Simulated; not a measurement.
U IV, 89 electrons, occupied as [Rn] 5f3.

Calculated with a radial shooting solver on a logarithmic mesh with Libxc functionals: Dirac Kohn-Sham, BLYP, spin-unpolarised, spherical densities, point nucleus; open shells fill j = l - 1/2 first.

Energy parts (eV):
| part | energy |
|---|---|
| total | -764174.09 |
| kinetic | 937959.91 |
| electron-nucleus | -1972056.84 |
| Hartree | 282968.27 |
| exchange-correlation | -13045.43 |

Orbitals (lengths in bohr, moments of r in powers of bohr; <r^-3> diverges for s and p1/2):
orbital  occ.  eigenvalue (eV)  <r^-3>       <r^4>   <1/r>  small-component weight
1s1/2       2        -115867.0       -   1.953e-07   123.1                1.28e-01
2s1/2       2        -21656.31       -  0.00002652   31.09                3.01e-02
2p1/2       2        -20878.09       -  0.00001519   30.97                3.02e-02
2p3/2       4        -17047.28   35340  0.00002871   22.79                2.55e-02
3s1/2       2        -5482.418       -   0.0009440   11.30                1.03e-02
3p1/2       2        -5129.915       -   0.0008016   11.19                1.03e-02
3p3/2       4        -4247.235    8763    0.001275   9.030                8.89e-03
3d3/2       4        -3691.245    1559   0.0008070   8.934                8.79e-03
3d5/2       6        -3512.275    1200   0.0009216   8.498                8.44e-03
4s1/2       2        -1412.896       -     0.01919   4.842                3.74e-03
4p1/2       2        -1254.337       -     0.01957   4.726                3.64e-03
4p3/2       4        -1024.207    2310     0.02986   3.982                3.11e-03
4d3/2       4        -772.3388   385.5     0.03138   3.802                2.90e-03
4d5/2       6        -730.0500   288.7     0.03527   3.649                2.77e-03
4f5/2       6        -399.0657   71.15     0.03779   3.382                2.43e-03
4f7/2       8        -388.0515   66.59     0.04000   3.324                2.38e-03
5s1/2       2        -330.8483       -      0.3484   2.146                1.20e-03
5p1/2       2        -269.4021       -      0.4202   2.032                1.11e-03
5p3/2       4        -214.9530   544.3      0.6478   1.757                9.24e-04
5d3/2       4        -125.3096   74.78       1.112   1.533                7.31e-04
5d5/2       6        -117.2536   55.20       1.266   1.476                6.91e-04
6s1/2       2         -69.8178       -       8.259  0.9069                2.94e-04
6p1/2       2         -51.9831       -       13.12  0.8052                2.36e-04
6p3/2       4         -42.8446   88.53       21.64  0.6952                1.84e-04
5f5/2       3         -25.6344   5.934       11.86  0.9425                3.05e-04
5f7/2       0         -24.7677   5.409       13.20  0.9192                2.92e-04
6d3/2       0         -22.6289   7.444       81.30  0.4976                9.55e-05
7s1/2       0         -22.0045       -       200.9  0.3858                6.45e-05
6d5/2       0         -21.8358   5.444       92.16  0.4798                8.94e-05

The highest occupied level is 5f5/2 at -25.634 eV. Summed over all electrons, <r^2> = 52.16 bohr^2, which gives a Langevin (diamagnetic) susceptibility term of -41.3 x 10^-6 cm^3/mol.

Timing: the calculation behind this took 0.24 s on one thread (processor not recorded).
